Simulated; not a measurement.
A structure relaxed at PBE-D4/def2-SVP, charge 0, singlet:

Cartesian coordinates in Å:
```
C 0.703 -1.349 0.465
C 0.910 1.229 0.438
B -0.743 0.045 -1.405
B 0.860 0.810 -1.206
B 0.718 -0.962 -1.187
B -1.570 0.129 0.204
C 1.526 -0.122 0.096
B -0.781 -1.374 -0.350
B -0.458 0.977 1.348
B -0.606 -0.862 1.368
B -0.552 1.474 -0.380
H 1.245 -2.277 0.689
H 1.594 2.063 0.643
H -1.344 0.082 -2.451
H 1.555 1.382 -2.006
H 1.310 -1.654 -1.974
H -2.772 0.226 0.271
H 2.620 -0.209 0.135
H -1.331 -2.428 -0.550
H -0.872 1.780 2.151
H -1.142 -1.572 2.186
H -0.926 2.598 -0.603
H 0.057 0.018 2.117
```

Problem. Give its formula, name or SMILES and point group.

Solution. nido-7,8,9-C3B8H12 (C3H12B8). Point group Cs (tolerance 0.1 Å).

Problem. Summarise the bond lengths by kind (pairs closer than 1.2 times the sum of covalent radii, bridged metal pairs left out).

Solution. 15 × B–B 1.77 to 1.84 Å; 8 × B–C 1.66 to 1.73 Å; 2 × C–C 1.52 Å; 10 × B–H 1.20 to 1.33 Å; 3 × C–H 1.10 Å.

The PBE-D4/def2-SVP relaxation behind this (23 atoms in its input) took 9.5 s of wall time on 4 threads of Intel Xeon 6975P-C. The command was `dft run in.yaml --threads 4 --pin off --events-out ev --progress --plain --max-ram 6963MiB`. The host was shared, and the program was a development build.
